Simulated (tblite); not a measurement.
Compound: C7H14OS.
Structure used (GFN2-xTB), in Å, numbered top down from 1:
```xyz
23
C7H14OS angstrom
C      2.3034   -1.9292   -0.5426
C      1.7229   -0.7446   -0.5717
C      1.0011   -0.1263    0.5849
C     -0.3974    0.3516    0.2013
C     -0.4300    1.6608   -0.5754
C     -0.2538    2.8793    0.3242
S     -1.1828   -0.9617   -0.8881
C     -1.6775   -2.0832    0.4946
O     -2.4329   -0.3686   -1.3688
H      2.2953   -2.5473    0.3407
H      2.8219   -2.3305   -1.3961
H      1.7576   -0.1487   -1.4730
H      0.9433   -0.8465    1.4034
H      1.5793    0.7306    0.9452
H     -1.0302    0.4500    1.0862
H     -1.4003    1.7244   -1.0746
H      0.3413    1.6580   -1.3477
H      0.7135    2.8662    0.8226
H     -1.0315    2.9080    1.0848
H     -0.3186    3.7910   -0.2642
H     -2.3113   -1.5446    1.1903
H     -0.7845   -2.4573    0.9793
H     -2.2337   -2.9045    0.0547
```

Computed values, GFN2-xTB/tblite, gas phase, harmonic and unscaled. The method is semi-empirical: single wavenumbers can be off by several per cent or more. One conformer, not necessarily the lowest.

Harmonic wavenumbers (cm⁻¹): 25.6, 56.3, 62.2, 94.7, 147.9, 157.9, 169.3, 216.5, 259.7, 265.2, 335.3, 337.4, 378.6, 397.7, 490.3, 631.3, 667.9, 715.5, 823.3, 862.4, 876.6, 881.2, 894.3, 936.3, 953.3, 1016.4, 1033.2, 1053.9, 1076.4, 1102.4, 1132.7, 1156.4, 1184.2, 1209.2, 1242.2, 1274.3, 1279.0, 1307.0, 1322.8, 1351.2, 1416.2, 1419.6, 1434.9, 1456.7, 1474.6, 1484.9, 1502.6, 1506.5, 1718.9, 2939.8, 2948.5, 2975.5, 2983.4, 2990.5, 3024.8, 3031.3, 3044.8, 3052.3, 3063.0, 3069.9, 3081.6, 3096.3, 3128.6.

A = 1341, B = 1258, C = 782.4 MHz; mass 146.077 u (most abundant isotopes); point group C1, symmetry number 1.

Problem. Zero-point energy?

Solution. ½Σν̃ = 42612 cm⁻¹ = 509.75 kJ/mol.

Problem. Give the ideal-gas entropy at 298.15 K and 1 bar in the rigid-rotor, harmonic-oscillator model (classical rotation).

Solution. Translation 171.02, rotation 125.01, vibration 166.27: S = 462.3 J/(mol K).

Problem. And Cp and H(298.15 K) − H(0)?

Solution. Cp = 186.99 J/(mol K), of which vibrations give 153.73 (their classical limit is 63 R = 523.8); H(298.15 K) − H(0) = 34.51 kJ/mol without the zero-point energy, 24.59 from vibrations.

Problem. Blend soft modes into free rotors: weight 1/[1 + (100 cm⁻¹/ν̃)⁴] for the oscillator and the rest for a rotor with moment μB/(μ + B), μ = h/(8π²ν), B = 10⁻⁴⁴ kg m². What vibrational entropy results?

Solution. 148.24 J/(mol K) in place of 166.27, which changes −T·S at 298.15 K by +5.38 kJ/mol.

Problem. What must be added to the electronic energy to get the Gibbs energy at 298.15 K and 1 bar?

Solution. ZPE + [H(298.15 K) − H(0)] − T·S = 509.75 + 34.51 − 137.83 = 406.43 kJ/mol.

Problem. How do the functions run with temperature in this model?

Solution. 
```tsv
T (K)	S (J/(mol K))	Cp (J/(mol K))	H − H(0) (kJ/mol)	G − H(0) (kJ/mol)	ln q(vib)
50	261.2	65.8	2.41	-10.65	1.16
100	316.5	96.0	6.48	-25.16	3.03
373.15	508.2	223.2	49.90	-139.73	12.54
500	581.4	278.1	81.80	-208.89	16.58
750	710.2	357.0	161.89	-370.76	24.16
1000	820.6	409.6	258.13	-562.46	31.20
```

q(vib) and H(0) count from the zero-point level.

Hindered rotation and anharmonicity are outside this model. Other conformers, if any are populated, would add a mixing term that is left out. The structure is chiral; the term R ln 2 for an equal mix with its mirror image is left out.

Cost: the GFN2-xTB harmonic vibrations run behind this (23 atoms in its input) took 2.4 s of wall time on one thread of Intel Xeon at 2.5 GHz. The host was shared, so the time is rough.
